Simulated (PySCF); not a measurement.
Sn(Me)(Cl)2 (CH3Cl2Sn), SMILES [Cl][Sn+]([Cl])[CH3], charge +1.

Coordinates come from a PBE-D3(BJ)/def2-SVP optimisation. The spin state was assumed, not searched. The isomer is the one that the SMILES or the coordinates give; other isomers of the formula were not compared. The def2 effective core potentials stand for the cores of Sn; spin–orbit coupling is left out.

Level of theory: PBE-D3(BJ)/def2-SVP in PySCF 2.14.0.

Frequencies are harmonic and unscaled.

A small imaginary wavenumber (i) marks a very flat motion, where grid noise or a shallow saddle decides the sign.

Computed normal modes with their intensities:
```csv
mode,ν (cm⁻¹),IR (km/mol),moving atoms (share of kinetic energy)
1,18i,0.1,H 98 %
2,100,0.2,"C 49 %, H 22 %, Cl 18 %, Sn 11 %"
3,100,0.4,"Sn 36 %, C 26 %, Cl 25 %, H 14 %"
4,108,6.0,"Cl 80 %, Sn 18 %"
5,375,18.0,"Cl 79 %, C 13 %"
6,418,42.0,"Cl 71 %, Sn 29 %"
7,493,1.3,"C 64 %, Sn 18 %, H 12 %"
8,765,12.2,"H 87 %, C 13 %"
9,792,32.1,"H 86 %, C 14 %"
10,1150,11.8,"H 86 %, C 14 %"
11,1345,9.6,H 95 %
12,1347,13.3,H 95 %
13,2984,39.3,H 98 %
14,3123,28.5,"H 90 %, C 10 %"
15,3143,30.7,"H 90 %, C 10 %"
```
